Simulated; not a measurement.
Ionisation ladder of lawrencium, from Lr I to Lr VII. Each ion is in the ground configuration listed by NIST, and IE = E(next ion) - E(this ion). Calculated with a radial shooting solver on a logarithmic mesh with Libxc functionals: scalar-relativistic Kohn-Sham, LDA (Slater exchange, Perdew-Wang correlation), spin-unpolarised, spherical densities, finite nucleus; Fermi nuclear charge, rms radius 5.95 fm (estimated from 0.836 A^(1/3) + 0.57 fm).

species      configuration  E (hartree)  IE, Delta-SCF (eV)  -e(HOMO) (eV)  HOMO  IE, NIST (eV)       kind  error (eV)
Lr I     [Rn] 5f14 7s2 7p1  -37474.1760               3.991          1.997    7p           4.96       exp.      -0.969
Lr II        [Rn] 5f14 7s2  -37474.0293              15.126         11.742    7s          14.54     theory      +0.586
Lr III       [Rn] 5f14 7s1  -37473.4734              22.130         18.604    7s          21.80     theory      +0.330
Lr IV            [Rn] 5f14  -37472.6602              46.576         37.855    5f           43.6  semi-emp.      +2.976
Lr V             [Rn] 5f13  -37470.9485              64.802         55.426    5f             56     theory      +8.802
Lr VI            [Rn] 5f12  -37468.5671              84.226         74.279    5f             80     theory      +4.226
Lr VII           [Rn] 5f11  -37465.4718              104.72         94.260    5f             96     theory        +8.7

Reference values: NIST Atomic Spectra Database (exp. = measured, semi-emp. = semi-empirical, theory = theoretical value adopted there). The ionisation energy per charge of the ion left behind rises most, in proportion, at Lr II ([Rn] 5f14 7s2), from 3.991 to 7.563 eV. Spin polarisation and multiplet splitting are left out, so open shells lie too high by an amount that depends on their filling. Spin-orbit splitting is averaged out at the scalar-relativistic level.

Beside tabulated values, note that spin-unpolarised runs miss the spin-polarisation part of the exchange energy of open shells, and scalar-relativistic runs lack spin-orbit coupling.

Timing: 8 timed runs behind this took 0.13 to 2.5 s of wall time each (median 0.15 s), on one thread (processor not recorded).
